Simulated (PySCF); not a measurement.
Species: C2H9AsOSi2.
Z-matrix (Å and degrees, PBE0-D3(BJ)/def2-SVP geometry), rows numbered from 1:
```
C 
C   1  1.3380
Si  2  1.8678  1  124.07
As  3  2.3646  2  109.63  1   -10.85
O   3  1.6597  2  110.86  1   106.25
Si  5  1.6525  3  152.24  2    45.46
H   1  1.0970  2  121.90  3    -0.06
H   1  1.0959  2  122.27  3  -179.85
H   2  1.0992  1  117.88  3   179.77
H   3  1.4953  2  109.24  1  -134.93
H   4  1.5239  3   91.06  2  -170.93
H   4  1.5261  3   91.68  2   -78.46
H   6  1.4944  5  110.23  3    70.65
H   6  1.4904  5  108.64  3  -169.66
H   6  1.4946  5  110.49  3   -49.65
```

All values: wB97X-D/def2-SVPD (PySCF, non-relativistic), on one gas-phase PBE0-D3(BJ)/def2-SVP geometry that isn't relaxed in the solvent. The solvent is an IEF-PCM continuum (van der Waals radii × 1.2), and excitations are vertical TDDFT with non-equilibrium linear response and a frozen core. Only the electrostatic response of the medium enters. Spin–orbit coupling is left out although an atom past zinc is present.

Gas-phase singlets (H = HOMO, L = LUMO):

| state | E (eV) | λ (nm) | f | leading configuration |
| --- | --- | --- | --- | --- |
| S1 | 5.843 | 212 | 0.005 | H→L 84% |
| S2 | 6.387 | 194 | 0.005 | H→L+2 48% |
| S3 | 6.465 | 192 | 0.001 | H-2→L 39% |
| S4 | 6.640 | 187 | 0.020 | H→L+1 66% |
| S5 | 6.939 | 179 | 0.274 | H-1→L 34% |

Q: Give the list for chloroform (ε = 4.711), n² = 2.09.

A: 
```csv
state,E (eV),λ (nm),f,leading configuration,change by rank (eV)
S1,5.881,211,0.009,H→L 81%,+0.038
S2,6.390,194,0.010,H→L+2 34%,+0.003
S3,6.484,191,0.004,H→L+2 40%,+0.019
S4,6.641,187,0.034,H→L+1 62%,+0.001
S5,6.792,183,0.374,H→L+3 32%,-0.147
```

Q: The ground-state energy changes by -0.058 eV from gas to chloroform. By how much does the total energy of gas-phase S1 change?

A: E(S1) = E(S0) + excitation energy, so it changes by -0.058 + 0.038 = -0.020 eV: it is lowered less than the ground state, which is what a blue shift means. This is the vertical state, with the slow part of the continuum still set for S0.

Q: How do the frontier levels move from gas to chloroform?

A: 
```csv
orbital,gas (eV),solvent (eV),change (eV),"Löwdin shares, gas","Löwdin shares, solvent"
LUMO+2,1.97,2.09,+0.12,"As4 33 %, H11 13 %, Si3 9 %, C1 9 %","As4 35 %, H11 15 %, Si3 10 %, C1 9 %"
LUMO+1,1.78,1.86,+0.08,"As4 22 %, Si3 18 %, Si6 12 %, H12 8 %","As4 22 %, Si3 19 %, Si6 12 %, H12 9 %"
LUMO,0.86,0.98,+0.12,"C1 30 %, C2 25 %, Si3 13 %, O5 5 %","C1 29 %, C2 24 %, Si3 14 %, Si6 5 %"
HOMO,-9.05,-9.01,+0.04,"As4 58 %, Si3 16 %, H10 6 %, O5 5 %","As4 58 %, Si3 16 %, H10 6 %, O5 5 %"
HOMO-1,-10.13,-10.02,+0.11,"C2 36 %, C1 34 %, O5 7 %, As4 4 %","C2 37 %, C1 35 %, O5 6 %"
HOMO-2,-10.31,-10.21,+0.10,"C2 21 %, Si3 15 %, As4 14 %, O5 13 %","C2 21 %, As4 15 %, Si3 15 %, O5 12 %"
HOMO-3,-10.51,-10.44,+0.07,"O5 29 %, As4 20 %, Si6 12 %, H13 11 %","O5 28 %, As4 20 %, Si6 11 %, H13 10 %"
```

The HOMO–LUMO gap goes from 9.92 to 9.99 eV.

The pairwise dispersion term of wB97X-D wasn't added to the energies; at a given geometry it leaves orbitals and properties as they are.

Timing: of two timed runs behind this (TDDFT wB97X-D/def2-SVPD; inputs of 15 atoms), the shorter took 43 s of wall time and the longer 3.5 min, on one thread (processor not recorded).
